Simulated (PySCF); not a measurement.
A series of related molecules.

All values: PBE0/pcSseg-1 (PySCF) at GFN2-xTB geometries, gas phase, one conformer each.

Problem. Rank by HOMO–LUMO gap, highest first.
A. `C1SC[Si@@H](N[Si@@H]1NC)S`
B. `N[Si@@H]1CC[Si@H](S)N1`
C. `N#C[C@H]1C[Si@@H](N[Si@H]1NC)S`
D. `CN[Si@H]1N[Si@H]([SiH2]C1)S`
E. `CN[Si@@H]1CC[Si@@H](O)N1`
F. `CNC[Si@@H]1CC[Si@H](S)N1`

Solution. B (7.90 eV), E (7.63 eV), C (7.33 eV), F (7.18 eV), A (6.60 eV), D (6.43 eV).

Problem. Rank by the lowest Hirshfeld charge on any atom, lowest value first.
A. `N[Si@@H]1CC[Si@H](S)N1`
B. `CN[Si@@H]1CC[Si@@H](S)NC1`
C. `CN[Si@@H]1C[SiH2][Si@H](S)N1`

Solution. A (-0.336 e), C (-0.325 e), B (-0.248 e).

Problem. Rank by HOMO energy, lowest first.
A. `CNC[Si@@H]1CC[Si@H](S)N1`
B. `CN[Si@@H]1CSC[Si@H](S)N1`
C. `N1[Si@@H](S)CCS[Si@@H]1NC`
D. `CN[Si@@H]1C[SiH2][Si@H](S)N1`
E. `CN[Si@@H]1N[Si@@H](S)C[C@@H]1C#N`

Solution. E (-7.09 eV), C (-6.83 eV), D (-6.70 eV), A (-6.51 eV), B (-6.15 eV).

All values together:

| SMILES | change | formula | μ (D) | HOMO (eV) | LUMO (eV) | lowest IAO charge (e) | highest IAO charge (e) | lowest Hirshfeld charge (e) | highest Hirshfeld charge (e) |
| --- | --- | --- | --- | --- | --- | --- | --- | --- | --- |
| CN[Si@@H]1CC[Si@H](S)N1 | parent | C3H12N2SSi2 | 2.45 | -6.73 | 0.49 | -0.944 (N) | +1.123 (Si) | -0.331 (N) | +0.411 (Si) |
| CN[Si@@H]1CCC[Si@@H](S)N1 | CH2 inserted into a C-C bond | C4H14N2SSi2 | 2.83 | -6.67 | 0.71 | -0.941 (N) | +1.143 (Si) | -0.333 (N) | +0.407 (Si) |
| CN[Si@@H]1CSC[Si@H](S)N1 | S inserted into a C-C bond | C3H12N2S2Si2 | 3.47 | -6.15 | 0.45 | -0.967 (N) | +1.146 (Si) | -0.341 (N) | +0.397 (Si) |
| [SiH3]N[Si@@H]1CC[Si@H](S)N1 | C replaced by Si | C2H12N2SSi3 | 2.13 | -7.09 | 0.21 | -0.951 (N) | +1.109 (Si) | -0.336 (N) | +0.415 (Si) |
| CN[Si@@H]1N[Si@@H](S)C[C@@H]1C#N | H on C replaced by CN | C4H11N3SSi2 | 2.43 | -7.09 | 0.24 | -0.951 (N) | +1.133 (Si) | -0.333 (N) | +0.421 (Si) |
| CN[Si@@H]1CC[Si@@H](O)N1 | S replaced by O | C3H12N2OSi2 | 2.19 | -6.62 | 1.02 | -0.954 (N) | +1.223 (Si) | -0.336 (N) | +0.433 (Si) |
| CNC[Si@@H]1CC[Si@H](S)N1 | CH2 inserted into a N-Si bond | C4H14N2SSi2 | 2.16 | -6.51 | 0.68 | -0.939 (N) | +1.031 (Si) | -0.331 (N) | +0.391 (Si) |
| CN[Si@@H]1N[Si@@H](S)CCS1 | S inserted into a Si-C bond | C3H12N2S2Si2 | 2.31 | -6.83 | 0.40 | -0.959 (N) | +1.051 (Si) | -0.336 (N) | +0.377 (Si) |
| CN[Si@@H]1C[SiH2][Si@H](S)N1 | C replaced by Si | C2H12N2SSi3 | 1.82 | -6.70 | -0.27 | -0.928 (N) | +1.137 (Si) | -0.325 (N) | +0.412 (Si) |
| CN[Si@@H]1CC[Si@@H](S)NC1 | CH2 inserted into a N-Si bond | C4H14N2SSi2 | 3.51 | -6.74 | 0.64 | -0.680 (N) | +1.025 (Si) | -0.248 (N) | +0.384 (Si) |
| N[Si@@H]1CC[Si@H](S)N1 | terminal C group replaced by H | C2H10N2SSi2 | 2.62 | -7.06 | 0.84 | -0.947 (N) | +1.133 (Si) | -0.336 (N) | +0.415 (Si) |

Conformers: `[CH3:1][NH:2][Si@@H:3]1[CH2:4][CH2:5][Si@H:6]([SH:7])[NH:8]1` with C1–N2–Si3–C4 166°, C5–Si6–S7–H 38°, N2–Si3–C4–C5 -89°, Si3–C4–C5–Si6 -37°, C4–C5–Si6–S7 148°, C5–Si6–N8–Si3 -14°; `[CH3:1][NH:2][Si@@H:3]1[CH2:4][CH2:5][CH2:6][Si@@H:7]([SH:8])[NH:9]1` with C1–N2–Si3–C4 -61°, C6–Si7–S8–H 168°, N2–Si3–C4–C5 -160°, Si3–C4–C5–C6 68°, C4–C5–C6–Si7 -66°, C5–C6–Si7–S8 -77°; `[CH3:1][NH:2][Si@@H:3]1[CH2:4][S:5][CH2:6][Si@H:7]([SH:8])[NH:9]1` with C1–N2–Si3–C4 -177°, C6–Si7–S8–H -177°, N2–Si3–C4–S5 -170°, Si3–C4–S5–C6 71°, C4–S5–C6–Si7 -71°, S5–C6–Si7–S8 173°; `[SiH3:1][NH:2][Si@@H:3]1[CH2:4][CH2:5][Si@H:6]([SH:7])[NH:8]1` with Si1–N2–Si3–C4 -174°, C5–Si6–S7–H -59°, N2–Si3–C4–C5 -93°, Si3–C4–C5–Si6 -36°, C4–C5–Si6–S7 148°, C5–Si6–N8–Si3 -14°; `[CH3:1][NH:2][Si@@H:3]1[NH:4][Si@@H:5]([SH:6])[CH2:7][C@@H:8]1[C:9]#[N:10]` with C1–N2–Si3–N4 -79°, N4–Si5–S6–H 176°, N2–Si3–N4–Si5 -119°, Si3–N4–Si5–S6 -134°, N4–Si5–C7–C8 34°, Si5–C7–C8–C9 79°; `[CH3:1][NH:2][Si@@H:3]1[CH2:4][CH2:5][Si@@H:6]([OH:7])[NH:8]1` with C1–N2–Si3–C4 -71°, C5–Si6–O7–H 55°, N2–Si3–C4–C5 -141°, Si3–C4–C5–Si6 37°, C4–C5–Si6–O7 -151°, C5–Si6–N8–Si3 13°; `[CH3:1][NH:2][CH2:3][Si@@H:4]1[CH2:5][CH2:6][Si@H:7]([SH:8])[NH:9]1` with C1–N2–C3–Si4 180°, N2–C3–Si4–C5 -73°, C6–Si7–S8–H -50°, C3–Si4–C5–C6 -150°, Si4–C5–C6–Si7 35°, C5–C6–Si7–S8 97°, C6–Si7–N9–Si4 -3°; `[CH3:1][NH:2][Si@@H:3]1[NH:4][Si@@H:5]([SH:6])[CH2:7][CH2:8][S:9]1` with C1–N2–Si3–N4 -70°, N4–Si5–S6–H -67°, N2–Si3–N4–Si5 -91°, Si3–N4–Si5–S6 -167°, N4–Si5–C7–C8 9°, Si5–C7–C8–S9 57°; `[CH3:1][NH:2][Si@@H:3]1[CH2:4][SiH2:5][Si@H:6]([SH:7])[NH:8]1` with C1–N2–Si3–C4 -65°, Si5–Si6–S7–H 69°, N2–Si3–C4–Si5 -99°, Si3–C4–Si5–Si6 -22°, C4–Si5–Si6–S7 131°, Si5–Si6–N8–Si3 -11°; `[CH3:1][NH:2][Si@@H:3]1[CH2:4][CH2:5][Si@@H:6]([SH:7])[NH:8][CH2:9]1` with C1–N2–Si3–C4 176°, C5–Si6–S7–H 52°, N2–Si3–C4–C5 -166°, Si3–C4–C5–Si6 60°, C4–C5–Si6–S7 -175°, C5–Si6–N8–C9 53°; `[NH2:1][Si@@H:2]1[CH2:3][CH2:4][Si@H:5]([SH:6])[NH:7]1` with H–N1–Si2–C3 -66° and 155°, C4–Si5–S6–H 178°, N1–Si2–C3–C4 -87°, Si2–C3–C4–Si5 -37°, C3–C4–Si5–S6 150°, C4–Si5–N7–Si2 -13°.

Problem. Give the shifts from the parent, `CN[Si@@H]1CC[Si@H](S)N1`.

Solution. 
```csv
SMILES,change in μ (D),change in HOMO (eV),change in LUMO (eV)
CN[Si@@H]1CCC[Si@@H](S)N1,+0.38,+0.06,+0.22
CN[Si@@H]1CSC[Si@H](S)N1,+1.02,+0.58,-0.04
[SiH3]N[Si@@H]1CC[Si@H](S)N1,-0.32,-0.36,-0.28
CN[Si@@H]1N[Si@@H](S)C[C@@H]1C#N,-0.02,-0.36,-0.25
CN[Si@@H]1CC[Si@@H](O)N1,-0.26,+0.11,+0.53
CNC[Si@@H]1CC[Si@H](S)N1,-0.29,+0.22,+0.19
CN[Si@@H]1N[Si@@H](S)CCS1,-0.14,-0.10,-0.09
CN[Si@@H]1C[SiH2][Si@H](S)N1,-0.63,+0.03,-0.76
CN[Si@@H]1CC[Si@@H](S)NC1,+1.06,-0.01,+0.15
N[Si@@H]1CC[Si@H](S)N1,+0.17,-0.33,+0.35
```

Time and hardware: 11 timed runs behind this (PBE0/pcSseg-1 NMR shielding; inputs of 17 to 23 atoms) took 56 s to 2.2 min of wall time each (median 91 s), on one thread of Arm Neoverse N1 or Arm Neoverse V1. The hosts were shared, so the times are rough.
